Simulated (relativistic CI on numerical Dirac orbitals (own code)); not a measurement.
Level scheme of Th83+

Method of calculation: Dirac-Coulomb-Breit CI, separate exchange-only KLI orbitals for each configuration, a model potential for QED, unscaled Slater integrals (own radial code, finite nucleus).

CI space (outside the closed core 1s2): 2s2 2p3, 2s 2p4, 2p5, 2s2 2p2 3s, 2p4 3s, 2s2 2p2 3p, 2p4 3p, 2s2 2p2 3d, 2p4 3d, 2s 2p3 3s, 2s 2p3 3p, 2s 2p3 3d, 2s2 2p2 4s, 2s2 2p2 4p, 2s2 2p2 4d, 2s2 2p2 4f, 2s2 2p 3s2, 2s2 2p 3s 3p, 2s2 2p 3s 3d, 2s2 2p2 5s, 2s2 2p 3p2, 2s2 2p2 5p, 2s2 2p2 5d, 2s2 2p2 5f, 2s 2p3 4s, 2s2 2p2 5g, 2s2 2p 3p 3d, 2s 2p3 4p, 2s 2p3 4d, 2s 2p2 3s2, 2s 2p3 4f, 2s2 2p 3d2, 2s 2p2 3s 3p, 2s 2p2 3s 3d, 2s 2p2 3p2, 2s 2p2 3p 3d. Levels of other configurations are missing.

The lowest level is 2s2 2p3 2P°_3/2, with 49 % of that term; Hund's rules for 2s2 2p3 give 4S° with J = 3/2, of which the calculation keeps J, while another term leads.

```tsv
No.	Configuration	Term	J	E (eV)	%	Next component (%)	Lifetime (s)	jj configuration (%)
1	2s2 2p3	2P°	3/2	0.0	49	28 2D°		2p3/2 (100)
2	2s2 2p3	4S°	3/2	3539.7	56	44 2D°	2.58e-12	2p1/2 2p3/2^2 (100)
3	2s2 2p3	2D°	5/2	3561.3	100		1.44e-11	2p1/2 2p3/2^2 (100)
4	2s2 2p3	2P°	1/2	3636.4	100		4.82e-12	2p1/2 2p3/2^2 (100)
5	2s 2p4	4P	5/2	4022.5	68	32 2D	4.44e-14	2s 2p3/2^2 (100)
6	2s 2p4	2S	1/2	4165.0	66	24 4P	1.30e-14	2s 2p3/2^2 (100)
7	2s 2p4	2P	3/2	4166.5	54	34 2D	6.78e-15	2s 2p3/2^2 (100)
8	2s2 2p3	2P°	3/2	7189.2	50	28 2D°	8.30e-13	2p3/2^3 (99)
9	2s 2p4	4P	3/2	7603.1	87	9 2D	1.37e-14	2s 2p1/2 2p3/2^3 (100)
10	2s 2p4	2D	5/2	7647.0	68	32 4P	1.38e-14	2s 2p1/2 2p3/2^3 (100)
11	2s 2p4	2P	1/2	7743.3	66	34 4P	5.66e-15	2s 2p1/2 2p3/2^3 (100)
12	2s 2p4	2D	3/2	7747.6	57	42 2P	5.72e-15	2s 2p1/2 2p3/2^3 (100)
13	2p5	2P°	3/2	8280.9	99		4.61e-15	2p3/2^3 (99)
14	2s 2p4	4P	1/2	11314.8	42	34 2S	6.68e-15	2s 2p3/2^4 (100)
15	2p5	2P°	1/2	11863.5	100		3.42e-15	2p1/2 2p3/2^4 (100)
16	2s2 2p2 3s	4P	1/2	12939.0	45	33 2S	1.54e-15	2p1/2^2 3s (100)
17	2s2 2p2 3p	2P°	1/2	13085.4	47	38 4D°	1.05e-13	2p1/2^2 3p1/2 (100)
18	2s2 2p2 3p	2P°	3/2	14146.4	36	19 4D°	6.03e-14	2p1/2^2 3p3/2 (100)
19	2s2 2p2 3d	2D	3/2	14257.5	44	32 4F	1.70e-15	2p1/2^2 3d3/2 (100)
20	2s2 2p2 3d	2D	5/2	14519.6	37	18 4D	2.99e-16	2p1/2^2 3d5/2 (100)
21	2s2 2p2 3s	4P	3/2	16506.7	88	10 2P	2.53e-15	2p1/2 2p3/2 3s (100)
22	2s2 2p2 3s	2P	1/2	16520.1	67	33 4P	1.14e-15	2p1/2 2p3/2 3s (100)
23	2s2 2p2 3s	2D	5/2	16525.2	66	34 4P	2.24e-15	2p1/2 2p3/2 3s (100)
24	2s2 2p2 3s	2D	3/2	16535.1	64	35 2P	1.20e-15	2p1/2 2p3/2 3s (100)
25	2s2 2p2 3p	4P°	1/2	16649.9	49	28 4D°	1.64e-13	2p1/2 2p3/2 3p1/2 (100)
26	2s2 2p2 3p	4D°	3/2	16655.5	54	23 2D°	1.40e-13	2p1/2 2p3/2 3p1/2 (100)
27	2s2 2p2 3p	2F°	5/2	16667.1	51	30 2D°	1.13e-13	2p1/2 2p3/2 3p1/2 (100)
28	2s2 2p2 3p	2P°	3/2	16732.4	43	25 2D°	7.22e-14	2p1/2 2p3/2 3p1/2 (99)
29	2s 2p3 3s	4P°	5/2	16937.6	49	24 6S°	3.06e-15	2s 2p3/2 3s (100)
30	2s 2p3 3s	2P°	3/2	16977.6	36	24 4S°	1.31e-15	2s 2p3/2 3s (99)
31	2s 2p3 3s	2P°	1/2	17066.4	43	29 4D°	1.16e-15	2s 2p3/2 3s (100)
32	2s 2p3 3s	2P°	3/2	17080.5	40	22 4S°	2.39e-15	2s 2p3/2 3s (100)
33	2s 2p3 3p	2D	5/2	17095.7	27	22 4P	8.01e-16	2s 2p3/2 3p1/2 (100)
34	2s 2p3 3p	4P	3/2	17096.9	30	19 6P	2.05e-15	2s 2p3/2 3p1/2 (100)
35	2s 2p3 3p	2P	1/2	17212.4	37	29 4P	7.41e-16	2s 2p3/2 3p1/2 (100)
36	2s 2p3 3p	2D	3/2	17213.5	36	20 4F	1.12e-15	2s 2p3/2 3p1/2 (100)
37	2s2 2p2 3p	4D°	5/2	17699.9	51	35 4P°	5.81e-14	2p1/2 2p3/2 3p3/2 (100)
38	2s2 2p2 3p	2P°	1/2	17704.7	37	30 4P°	5.23e-14	2p1/2 2p3/2 3p3/2 (100)
39	2s2 2p2 3p	2D°	3/2	17709.9	53	27 2P°	5.06e-14	2p1/2 2p3/2 3p3/2 (100)
40	2s2 2p2 3p	2F°	7/2	17714.5	66	34 4D°	5.10e-14	2p1/2 2p3/2 3p3/2 (100)
41	2s2 2p2 3p	4S°	3/2	17745.0	34	28 2D°	6.37e-14	2p1/2 2p3/2 3p3/2 (100)
42	2s2 2p2 3p	2D°	5/2	17753.7	67	15 2F°	5.20e-14	2p1/2 2p3/2 3p3/2 (100)
43	2s2 2p2 3p	2P°	1/2	17786.1	88	8 4D°	3.77e-14	2p1/2 2p3/2 3p3/2 (100)
44	2s2 2p2 3d	4F	5/2	17830.5	51	39 2F	2.31e-15	2p1/2 2p3/2 3d3/2 (100)
45	2s2 2p2 3d	4F	3/2	17830.8	43	26 2P	7.95e-16	2p1/2 2p3/2 3d3/2 (100)
46	2s2 2p2 3d	4D	1/2	17840.8	78	16 2P	1.39e-15	2p1/2 2p3/2 3d3/2 (100)
47	2s2 2p2 3d	2G	7/2	17847.3	57	25 2F	7.33e-15	2p1/2 2p3/2 3d3/2 (100)
48	2s2 2p2 3d	2D	5/2	17865.6	38	32 2F	2.17e-16	2p1/2 2p3/2 3d3/2 (99)
49	2s2 2p2 3d	2D	3/2	17871.6	47	24 2P	2.15e-16	2p1/2 2p3/2 3d3/2 (100)
50	2s2 2p2 3d	2P	1/2	17885.1	40	30 4P	2.05e-16	2p1/2 2p3/2 3d3/2 (100)
51	2s2 2p2 3d	4D	7/2	18069.5	45	36 4F	2.20e-14	2p1/2 2p3/2 3d5/2 (95)
52	2s2 2p2 3d	2G	9/2	18090.2	66	34 4F	1.46e-12	2p1/2 2p3/2 3d5/2 (100)
53	2s2 2p2 3d	2P	3/2	18093.2	43	23 4P	4.10e-16	2p1/2 2p3/2 3d5/2 (98)
54	2s2 2p2 3d	2F	5/2	18096.5	44	18 4P	3.27e-16	2p1/2 2p3/2 3d5/2 (100)
55	2s2 2p2 3d	2D	5/2	18112.8	52	30 4P	2.09e-16	2p1/2 2p3/2 3d5/2 (96)
56	2s2 2p2 3d	2F	7/2	18121.3	64	16 4F	2.03e-16	2p1/2 2p3/2 3d5/2 (90)
57	2s2 2p2 3d	2D	3/2	18133.7	53	23 2P	2.95e-16	2p1/2 2p3/2 3d5/2 (90)
58	2s 2p3 3p	4D	7/2	18137.2	44	21 6P	1.98e-15	2s 2p3/2 3p3/2 (85)
59	2s2 2p2 3d	2P	1/2	18139.9	55	38 2S	2.68e-16	2p1/2 2p3/2 3d5/2 (99)
60	2s 2p3 3p	2P	3/2	18149.8	28	26 4P	1.04e-15	2s 2p3/2 3p3/2 (88)
61	2s 2p3 3p	4P	5/2	18172.8	37	29 2D	1.38e-15	2s 2p3/2 3p3/2 (97)
62	2s 2p3 3p	2P	1/2	18178.2	41	26 4P	9.62e-16	2s 2p3/2 3p3/2 (100)
63	2s 2p3 3d	4D°	5/2	18260.8	30	19 4F°	2.56e-15	2s 2p3/2 3d3/2 (100)
64	2s 2p3 3p	2D	5/2	18261.5	34	29 4P	1.68e-15	2s 2p3/2 3p3/2 (99)
65	2s 2p3 3d	4D°	3/2	18268.9	30	21 6D°	1.26e-15	2s 2p3/2 3d3/2 (100)
66	2s 2p3 3d	2F°	7/2	18271.0	28	22 4F°	6.99e-15	2s 2p3/2 3d3/2 (99)
67	2s 2p3 3d	4P°	1/2	18277.1	47	23 6D°	2.69e-15	2s 2p3/2 3d3/2 (100)
68	2s 2p3 3p	2P	3/2	18285.9	38	22 2D	1.91e-15	2s 2p3/2 3p3/2 (99)
69	2s 2p3 3p	4P	1/2	18291.6	37	30 2P	6.20e-15	2s 2p3/2 3p3/2 (99)
70	2s 2p3 3d	2D°	3/2	18380.5	40	22 4F°	1.73e-15	2s 2p3/2 3d3/2 (99)
```

Energies count from the lowest computed level; ° marks odd parity; lifetimes are radiative, by E1, M1, E2, M2 decay to levels of this space only. Filled j subshells are mostly left out of the jj labels.

The mean weight of the leading LS term, summed over parents, in these 70 levels is 52 %, and that of the leading jj configuration (from the same eigenvectors) 99 %, so jj coupling describes them better and the LS labels are nominal.

At this charge energies of transitions that change n are usually good to better than 1 %, and those within a shell (Δn = 0) to a few per cent.

LS names give the leading component of a level, which can be under half, so a name can repeat, a term be missing and a line seem to break the LS rules.

Time and hardware: the calculation behind this took 2.8 s (wall time) on one thread (processor not recorded).
